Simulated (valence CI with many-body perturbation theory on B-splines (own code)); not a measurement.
At³⁺: electric-dipole lines

Computed by configuration interaction combined with many-body perturbation theory (CI+MBPT): four valence electrons over a frozen Dirac-Fock core [Xe] 4f14 5d10, radial functions for each j: 11 s, 11 p, 10 d, 8 f, 5 g, 2 h, with the one-electron correlation potential Σ1, the two-electron term Σ2, the three-electron term Σ3, Breit, model QED; selected CI, second order for the rest, scaled by the run's own slope (own B-spline code, finite nucleus).

No measured spectrum was set against this ion. As an estimate, levels hold to about 250 cm⁻¹ or 0.2 % of their energy and the worst to 1 %, as in measured heavy ions of charge 2 to 7; those with d or f electrons hold less well. Among the levels kept, up to 390 cm⁻¹ of a level comes from second order outside the variational space, and about a tenth of that is noise between levels of different J, which matters for small intervals. The list stops below the first excitations out of the core.

Lines 351 to 400 of 493 in falling wavelength, among levels below 233101 cm⁻¹, chosen from the strongest by gf and those to the six lowest levels. Wavelengths and rates use the calculated energies, so an error of 300 cm⁻¹ moves a line at 131.8 nm by 0.4 % and its rate by three times that or more. Electric multipoles are in the length gauge, E1 and E2 with the static RPA response of the core. Weak lines are less certain than strong ones. Lines between different terms over intervals too small for the method are left out, as are lines whose strength nearly cancels. Where a level lies close to another of its J and parity, the split of strength between their lines is uncertain. The highest levels of a list are the least certain.

Levels are named by their leading jj configuration (3d3/2^4 stands for four electrons in 3d with j = 3/2), which in mixed levels can hold well under half, so a name can repeat and another be missing. Letters in brackets count levels of one name in rising energy.

| λ vac (nm) | Upper | Lower | A (s⁻¹) | S (a.u.) with core polarisation | S without |
| --- | --- | --- | --- | --- | --- |
| 131.8 | (6s^2 6p1/2 6d3/2) J=2 | (6s^2 6p3/2^2) J=2 | 3.79e+04 | 2.14e-04 | 2.93e-04 |
| 131.3 | (6s 6p1/2^2 6d3/2) J=1 | (6s^2 6p1/2 6d5/2) J=2 | 2.96e+06 | 9.93e-03 | 1.72e-02 |
| 130.7 | (6s^2 6p3/2 7p3/2) J=2 | (6s^2 6p1/2 6d5/2) J=3 | 6.26e+07 | 3.44e-01 | 3.25e-01 |
| 129.2 | (6s^2 6p1/2 6d3/2) J=1 | (6s^2 6p3/2^2) J=0 | 7.70e+06 | 2.46e-02 | 3.19e-02 |
| 129.1 | (6s 6p1/2^2 6d3/2) J=2 | (6s 6p1/2 6p3/2^2) J=3 | 8.16e+06 | 4.34e-02 | 8.73e-02 |
| 128.9 | (5f7/2 6s^2 6p3/2) J=2 | (6s^2 6p1/2 7s) J=1 | 3.44e+07 | 1.82e-01 | 2.00e-01 |
| 128.9 | (5f7/2 6s^2 6p3/2) J=3 | (6s 6p1/2 6p3/2^2) J=2 [a] | 2.62e+06 | 1.94e-02 | 2.73e-02 |
| 128.6 | (5f5/2 6s^2 6p3/2) J=4 | (6s^2 6p1/2 6d5/2) J=3 | 2.37e+05 | 2.24e-03 | 7.76e-03 |
| 128.6 | (6s 6p1/2^2 6d3/2) J=2 | (6s^2 6p1/2 6d5/2) J=2 | 3.25e+06 | 1.71e-02 | 1.26e-02 |
| 127.6 | (5f5/2 6s^2 6p3/2) J=2 | (6s^2 6p1/2 6d3/2) J=2 | 5.51e+06 | 2.82e-02 | 3.60e-02 |
| 127.4 | (6s^2 6p1/2 8p1/2) J=1 | (6s^2 6p1/2 6d5/2) J=2 | 1.14e+06 | 3.49e-03 | 4.45e-03 |
| 126.9 | (6s 6p1/2^2 6d3/2) J=2 | (6s^2 6p1/2 6d3/2) J=1 | 1.08e+08 | 5.43e-01 | 7.59e-01 |
| 126.1 | (5f5/2 6s^2 6p3/2) J=2 | (6s 6p1/2 6p3/2^2) J=2 [a] | 9.30e+06 | 4.60e-02 | 5.99e-02 |
| 125.1 | (5f7/2 6s^2 6p3/2) J=2 | (6s^2 6p1/2 6d5/2) J=3 | 1.75e+06 | 8.49e-03 | 9.12e-03 |
| 124.6 | (6s^2 6p3/2 7p3/2) J=1 | (6s^2 6p1/2 6d3/2) J=2 | 2.83e+06 | 8.10e-03 | 9.42e-03 |
| 123.6 | (6s^2 6p3/2 7p3/2) J=3 | (6s 6p1/2 6p3/2^2) J=2 [a] | 1.99e+06 | 1.30e-02 | 1.11e-02 |
| 123.2 | (6s^2 6p3/2 7p3/2) J=1 | (6s 6p1/2 6p3/2^2) J=2 [a] | 6.68e+06 | 1.85e-02 | 1.93e-02 |
| 123.1 | (6s^2 6p1/2 6d5/2) J=3 | (6s^2 6p3/2^2) J=2 | 1.76e+07 | 1.14e-01 | 2.16e-01 |
| 122.4 | (6s^2 6p3/2 7p1/2) J=1 | (6s 6p1/2^2 6p3/2) J=1 | 2.51e+06 | 6.80e-03 | 6.08e-03 |
| 122.1 | (6s^2 6p3/2 7p3/2) J=2 | (6s^2 6p1/2 6d3/2) J=2 | 1.11e+06 | 4.98e-03 | 2.85e-03 |
| 121.5 | (6s^2 6p3/2 7p1/2) J=2 | (6s 6p1/2^2 6p3/2) J=1 | 4.45e+06 | 1.97e-02 | 1.92e-02 |
| 121.4 | (6s 6p1/2^2 6p3/2) J=2 | (6s^2 6p1/2 6p3/2) J=2 | 5.01e+07 | 2.21e-01 | 3.63e-01 |
| 120.8 | (6s^2 6p3/2 7p3/2) J=2 | (6s 6p1/2 6p3/2^2) J=2 [a] | 3.12e+06 | 1.35e-02 | 1.07e-02 |
| 119.7 | (6s^2 6p1/2 7s) J=1 | (6s^2 6p3/2^2) J=2 | 6.99e+06 | 1.77e-02 | 1.72e-02 |
| 119.0 | (6s 6p1/2^2 6d3/2) J=1 | (6s^2 6p1/2 7s) J=1 | 5.05e+06 | 1.26e-02 | 1.12e-02 |
| 117.3 | (5f7/2 6s^2 6p3/2) J=2 | (6s^2 6p1/2 6d3/2) J=2 | 4.30e+07 | 1.71e-01 | 1.83e-01 |
| 116.1 | (5f7/2 6s^2 6p3/2) J=2 | (6s 6p1/2 6p3/2^2) J=2 [a] | 1.26e+07 | 4.87e-02 | 5.22e-02 |
| 115.9 | (6s^2 6p1/2 8p1/2) J=1 | (6s^2 6p1/2 7s) J=1 | 4.78e+07 | 1.10e-01 | 1.03e-01 |
| 114.9 | (6s^2 6p1/2 8p1/2) J=1 | (6s^2 6p1/2 7s) J=0 | 8.91e+06 | 2.00e-02 | 1.39e-02 |
| 114.5 | (6s 6p1/2^2 6p3/2) J=2 | (6s^2 6p1/2 6p3/2) J=1 | 4.93e+07 | 1.83e-01 | 3.26e-01 |
| 114.2 | (6s 6p1/2 6p3/2^2) J=1 [a] | (6s^2 6p3/2^2) J=0 | 4.00e+07 | 8.83e-02 | 1.40e-01 |
| 113.7 | (6s 6p1/2^2 6d3/2) J=2 | (6s^2 6p1/2 6d5/2) J=3 | 2.40e+06 | 8.71e-03 | 1.04e-02 |
| 111.2 | (6s^2 6p3/2 7p3/2) J=1 | (6s 6p1/2^2 6p3/2) J=1 | 1.74e+06 | 3.55e-03 | 3.69e-03 |
| 110.7 | (6s^2 6p1/2 6d3/2) J=1 | (6s^2 6p3/2^2) J=2 | 4.66e+06 | 9.36e-03 | 7.46e-03 |
| 109.4 | (6s^2 6p1/2 6d5/2) J=2 | (6s^2 6p3/2^2) J=2 | 2.08e+05 | 6.71e-04 | 1.27e-03 |
| 109.3 | (6s^2 6p3/2 7p3/2) J=2 | (6s 6p1/2^2 6p3/2) J=1 | 1.26e+07 | 4.04e-02 | 4.44e-02 |
| 109.0 | (6s 6p1/2^2 6d3/2) J=1 | (6s^2 6p1/2 6d3/2) J=2 | 1.41e+08 | 2.71e-01 | 4.29e-01 |
| 109.0 | (6s 6p1/2 6p3/2^2) J=3 | (6s^2 6p3/2^2) J=2 | 1.38e+07 | 6.19e-02 | 1.58e-01 |
| 107.2 | (6s 6p1/2^2 6d3/2) J=2 | (6s^2 6p1/2 6d3/2) J=2 | 1.64e+08 | 4.98e-01 | 7.29e-01 |
| 106.4 | (6s^2 6p1/2 8p1/2) J=1 | (6s^2 6p1/2 6d3/2) J=2 | 8.28e+07 | 1.48e-01 | 1.71e-01 |
| 106.1 | (6s 6p1/2^2 6d3/2) J=2 | (6s 6p1/2 6p3/2^2) J=2 [a] | 1.01e+07 | 2.98e-02 | 4.03e-02 |
| 105.4 | (5f7/2 6s^2 6p3/2) J=2 | (6s 6p1/2^2 6p3/2) J=1 | 9.61e+06 | 2.78e-02 | 4.09e-02 |
| 103.3 | (6s^2 6p3/2 7p1/2) J=1 | (6s 6p1/2^2 6p3/2) J=2 | 1.71e+06 | 2.79e-03 | 3.15e-03 |
| 103.1 | (6s^2 6p3/2 7p3/2) J=0 | (6s 6p1/2^2 6p3/2) J=1 | 9.36e+07 | 5.06e-02 | 5.15e-02 |
| 102.7 | (6s^2 6p3/2 7p1/2) J=2 | (6s 6p1/2^2 6p3/2) J=2 | 1.02e+06 | 2.74e-03 | 2.95e-03 |
| 102.6 | (6s 6p1/2^2 6p3/2) J=1 | (6s^2 6p1/2 6p3/2) J=2 | 2.17e+08 | 3.47e-01 | 5.34e-01 |
| 102.6 | (5f5/2 6s^2 6p3/2) J=3 | (6s 6p1/2^2 6p3/2) J=2 | 6.92e+06 | 2.58e-02 | 3.09e-02 |
| 101.5 | (6s 6p1/2 6p3/2^2) J=1 [b] | (6s^2 6p3/2^2) J=0 | 2.04e+06 | 3.16e-03 | 1.52e-02 |
| 99.48 | (6s 6p1/2 6p3/2^2) J=1 [a] | (6s^2 6p3/2^2) J=2 | 2.45e+08 | 3.57e-01 | 4.44e-01 |
| 98.69 | (6s 6p1/2^2 6d3/2) J=1 | (6s 6p1/2^2 6p3/2) J=1 | 2.67e+08 | 3.80e-01 | 4.82e-01 |

Run time: the run behind this needed 4.4 min of wall time on one thread of Intel Xeon at 2.3 GHz. The host was shared, so the time is rough.
